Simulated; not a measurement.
Values are calculated unless marked as measured or tabulated.
Problem. Valence configurations of Ds I (all share [Rn]). Code: a radial shooting solver on a logarithmic mesh with Libxc functionals. Model: scalar-relativistic Kohn-Sham, r2SCAN, spin-polarised, spherical densities, finite nucleus; open shells are filled with parallel spins first (spin-orbit coupling, left out, can overturn this in heavy ions); meta-GGA in the generalised Kohn-Sham scheme; Fermi nuclear charge, rms radius 6.05 fm (estimated from 0.836 A^(1/3) + 0.57 fm). Order these by energy: 5f14 6d9 7s0.5 7p0.5; 5f14 6d8.5 7s0.5 7p1; 5f14 6d9 7p1; 5f13.5 6d10 7s0.5; 5f14 6d10; 5f13 6d10 7s1; 5f13 6d9 7s2; 5f14 6d9 7s1; 5f14 6d8 7s2; 5f13 6d9 7s1 7p1.

Solution. From the lowest, in eV above it: 5f14 6d8 7s2 0.000; 5f14 6d9 7s1 2.039; 5f14 6d10 5.165; 5f14 6d9 7s0.5 7p0.5 6.096; 5f14 6d8.5 7s0.5 7p1 8.663; 5f14 6d9 7p1 10.138; 5f13.5 6d10 7s0.5 29.643; 5f13 6d9 7s2 54.209; 5f13 6d10 7s1 55.490; 5f13 6d9 7s1 7p1 61.678. A standard periodic table (an extrapolation for this element) lists [Rn] 5f14 6d9 7s1 as the ground configuration; this level of theory puts 5f14 6d8 7s2 lower, by 2.039 eV. The energies are those of spherical high-spin densities, not of single terms.

Timing: 10 timed runs behind this took 0.42 to 0.43 s of wall time each (median 0.42 s), on one thread (processor not recorded).
